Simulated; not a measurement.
Wavefunction ladder for `C[Si]1(Cl)CC1`

```csv
atom,x (Å),y (Å),z (Å)
C1,1.223,-0.711,-1.242
Si2,0.518,0.231,0.188
Cl3,1.979,1.249,1.208
C4,-0.949,-0.312,1.132
C5,-1.168,0.935,0.202
H6,1.958,-1.442,-0.900
H7,1.709,-0.037,-1.950
H8,0.418,-1.240,-1.758
H9,-1.482,-1.215,0.850
H10,-1.011,-0.112,2.197
H11,-1.833,0.784,-0.644
H12,-1.361,1.870,0.717
```

The species carries charge 0 and has multiplicity 1. All single points use the PBE0-D4/def2-TZVP geometry. Frozen core, restricted reference, the Gaussian-basis code of the program. CBS rows extrapolate triple and quadruple zeta; past MP2 they add the triple-zeta difference.

```json
{"basis": "def2-TZVPP", "HF (Eh)": "-866.20600", "MP2 corr.": "-0.82558"}
{"basis": "def2-QZVPP", "HF (Eh)": "-866.23319", "MP2 corr.": "-0.88661"}
```

(1) Estimate the CCSD correlation energy and the (T) correction in each basis where they were run (hartree).

Results:

(1) 
| basis | CCSD corr. | (T) |
| --- | --- | --- |
| def2-TZVPP | -0.88025 | -0.03784 |
| CBS(def2) | -0.98649 | as TZ |

Wall times of runs on this molecule (12 atoms): PBE0-D4/def2-TZVPP single point, 3 s; PBE0-D4/def2-TZVP relaxation, 18 s; MP2/def2-QZVPP single point, 21 s. They ran on 4 threads of Arm Neoverse V2. The hosts were shared, and the program was a development build.
